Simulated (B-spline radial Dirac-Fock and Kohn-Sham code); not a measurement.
## Dipole and non-dipole photoemission parameters of Fm 6p1/2

System: atomic fermium in the configuration 1s2 2s2 2p6 3s2 3p6 3d10 4s2 4p6 4d10 4f14 5s2 5p6 5d10 5f12 6s2 6p6 7s2; threshold 40.70 eV (orbital energy of the model). The computed values come from a radial B-spline solver: Dirac-Hartree-Slater photoionisation with a Latter tail; cross sections with all multipoles, angular parameters from the dipole term and its interference with E2.

For linearly polarised light dσ/dΩ = σ/(4π) [1 + β P₂(cos θ) + (δ + γ cos²θ) sin θ cos φ], with θ from the polarisation vector and φ the angle between the beam and the projection of the electron momentum on the plane normal to the polarisation.

```
hν (eV)  σ (kb)      β       γ       δ
   52.9    4060  1.781  -0.004  -0.002
   54.5    3690  1.804   0.001  -0.002
     60    2740  1.851   0.027  -0.002
     80    1130  1.852   0.144  -0.004
   86.2     895  1.830   0.176  -0.004
   88.3     832  1.822   0.187  -0.004
   90.3     777  1.813   0.196  -0.004
   92.1     733  1.805   0.204  -0.005
    128     276  1.587   0.313  -0.004
    143     199  1.481   0.333  -0.003
    182    97.3  1.200   0.334   0.004
    195    79.6  1.107   0.321   0.007
    200    73.9  1.071   0.316   0.008
    206    67.9  1.028   0.308   0.009
    414    10.9  0.063   0.023   0.051
    459    8.76  0.009   0.022   0.053
    524    6.78  0.005   0.059   0.053
   1080    2.50  0.819   0.643   0.004
   2000    1.25  1.424   0.679  -0.021
   4930   0.372  1.715   0.113  -0.018
 5414.7   0.322  1.722   0.071  -0.018
   7530       ?      ?       ?       ?
   7660   0.184  1.724   0.014  -0.016
 9251.7   0.132  1.713   0.057  -0.015
  10100   0.113  1.706   0.097  -0.015
  12000  0.0823  1.688   0.210  -0.013
  12200  0.0798  1.686   0.224  -0.013
  13700  0.0639  1.670   0.330  -0.011
  13800  0.0630  1.669   0.338  -0.011
  15000  0.0535  1.657   0.429  -0.009
```

Q: Give the values at 7530 eV.

A: σ = 0.189 kb, β = 1.725, γ = 0.012, δ = -0.016.
